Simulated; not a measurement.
Reaction (redistribution): `[CH3][Zr]([OH])([OH])[OH]` + `C[N](C)[Hf]([Cl])([N](C)C)[N](C)C` → `C[N](C)[Zr]([CH3])([OH])[OH]` + `C[N](C)[Hf]([OH])([Cl])[N](C)C`

Computed with an electronic-structure code on PBE0-D4/def2-TZVP structures; ΔE is electronic, products minus reactants. CBS: MP2 limit from def2 TZ/QZ plus the TZ coupled-cluster correction, frozen cores. Functionals use def2-TZVPP. HSE06 is defined as in plane-wave codes. Elements past krypton have def2 core potentials. For Hf, Zr outer-core shells are correlated without core-valence functions, which leaves a few kJ/mol of doubt a bond. One conformer a species, not always the lowest.

`[CH3][Zr]([OH])([OH])[OH]`:

```xyz
11

C     0.327   -1.061    1.307
Zr   -0.099    0.321   -0.395
O    -1.304    1.647    0.308
O    -0.896   -0.777   -1.761
O     1.608    1.047   -0.909
H    -0.592   -1.529    1.677
H     1.012   -1.862    1.005
H     0.789   -0.526    2.144
H    -1.794    2.441    0.494
H    -1.402   -1.117   -2.492
H     2.351    1.415   -1.377
```

`C[N](C)[Hf]([Cl])([N](C)C)[N](C)C`:

```xyz
29

C    -0.803    2.901   -0.299
N    -0.634    1.713    0.509
C    -1.463    1.734    1.688
Hf    0.734    0.348   -0.121
Cl    2.883    1.364   -0.473
N     0.832   -1.117    1.285
C     1.401   -0.765    2.568
C     0.466   -2.510    1.215
N     0.024   -0.489   -1.831
C    -1.208   -0.265   -2.546
C     0.883   -1.438   -2.508
H    -1.837    3.004   -0.659
H    -0.153    2.874   -1.184
H    -0.549    3.814    0.257
H    -1.312    0.829    2.281
H    -1.239    2.601    2.327
H    -2.531    1.790    1.429
H     1.686    0.294    2.598
H     0.688   -0.934    3.389
H     2.307   -1.347    2.787
H    -0.285   -2.768    1.976
H     1.333   -3.167    1.381
H     0.044   -2.748    0.237
H    -1.786   -1.194   -2.653
H    -1.025    0.123   -3.559
H    -1.834    0.456   -2.015
H     0.404   -2.423   -2.604
H     1.821   -1.584   -1.957
H     1.154   -1.096   -3.517
```

`C[N](C)[Zr]([CH3])([OH])[OH]`:

```xyz
18

C     0.153    2.005    0.678
N    -0.422    0.687    0.566
C    -1.838    0.675    0.835
Zr    0.647   -0.963    0.069
C     0.520   -1.008   -2.170
O     2.516   -0.679    0.476
O    -0.280   -2.548    0.675
H    -0.299    2.705   -0.040
H     1.229    1.979    0.485
H     0.006    2.427    1.684
H    -2.241   -0.339    0.758
H    -2.389    1.309    0.124
H    -2.062    1.046    1.846
H     0.944   -0.100   -2.612
H    -0.520   -1.084   -2.508
H     1.065   -1.864   -2.586
H     3.425   -0.824    0.722
H    -0.454   -3.427    0.999
```

`C[N](C)[Hf]([OH])([Cl])[N](C)C`:

Z-matrix (Å, degrees):
```
Hf
O 1 1.932
N 1 2.025 2 111.4
C 1 2.947 2 134.5 3 -119.8
C 1 2.949 2 97.8 3 23.3
Cl 1 2.397 2 112.5 3 120.5
C 1 3.155 2 88.3 3 -115.5
C 1 3.172 2 119.3 3 -20.1
N 1 2.016 2 108.4 3 -116.4
H 2 0.953 1 150.6 3 -18.2
H 4 1.099 1 124.2 2 -74.6
H 4 1.100 1 125.8 2 86.8
H 4 1.098 1 73.1 2 -173.9
H 5 1.100 1 125.0 2 -42.3
H 5 1.098 1 72.9 2 57.0
H 5 1.099 1 125.2 2 155.5
H 7 1.099 1 123.9 2 110.4
H 7 1.099 1 122.2 2 -101.7
H 7 1.092 1 81.7 2 4.3
H 8 1.100 1 122.9 2 -2.9
H 8 1.100 1 123.2 2 144.6
H 8 1.092 1 82.3 2 -109.0
```

```
             level  ΔE (kJ/mol)  difference from CCSD(T)/CBS
            PBE-D4          1.2                         -3.8
         revPBE-D4         -0.7                         -5.7
         r2SCAN-D4          2.9                         -2.1
           PBE0-D4          1.6                         -3.4
        r2SCAN0-D4          2.9                         -2.1
          HSE06-D4          1.5                         -3.5
          BHLYP-D4          1.8                         -3.2
               PBE         -0.2                         -5.2
            r2SCAN          1.5                         -3.5
           r2SCANh          1.5                         -3.5
         CAM-B3LYP          1.3                         -3.7
   CCSD/def2-TZVPP          4.8                         -0.2
CCSD(T)/def2-TZVPP          5.2                          0.2
     HF/def2-QZVPP          3.4                         -1.6
      HF/CBS(def2)          3.5                         -1.5
     MP2/CBS(def2)          5.3                          0.3
       CCSD(T)/CBS          5.0                            0
```

Largest T1 diagnostic among the species: 0.016.

At CCSD(T), def2-SVP lies +7.3 kJ/mol from the extrapolated value and def2-TZVPP +0.1 kJ/mol. Leaving LDA and LC-ωPBE aside and taking each functional with its dispersion term where it has one, the values, not all of them listed here, spread over 5.8 kJ/mol, from revPBE-D4 to ωB97M-V.

CCSD(T)/CBS has its own doubt, a few kJ/mol and more with outer-core shells, so smaller differences from it don't rank the levels.

Wall-clock times of runs on species here (11 to 29 atoms): LC-wPBE/def2-TZVPP single point (4 runs), 3.1 to 14 s each on 2 to 11 threads, plus one NVIDIA H100 GPU for 3 of the runs; BHLYP-D4/def2-TZVPP single point (4 runs), 2.8 to 12 s each on 2 to 11 threads, plus one NVIDIA H100 GPU for 3 of the runs; r2SCAN0-D4/def2-TZVPP single point (4 runs), 4 to 13 s each on 2 to 11 threads, plus one NVIDIA H100 GPU for 3 of the runs; CCSD(T)/def2-SVP single point (4 runs), 3.3 to 16 s each on 2 to 11 threads, plus one NVIDIA H100 GPU for 3 of the runs; MP2/def2-QZVPP single point (4 runs), 7 to 23 s each on 2 to 11 threads, plus one NVIDIA H100 GPU for 3 of the runs; PBE0-D4/def2-TZVP vibrational analysis, 2.7 min on 4 threads. They ran on AMD EPYC 7R13 or Arm Neoverse V1 (where recorded). Some hosts and some GPUs were shared with other jobs. The program was a development build.
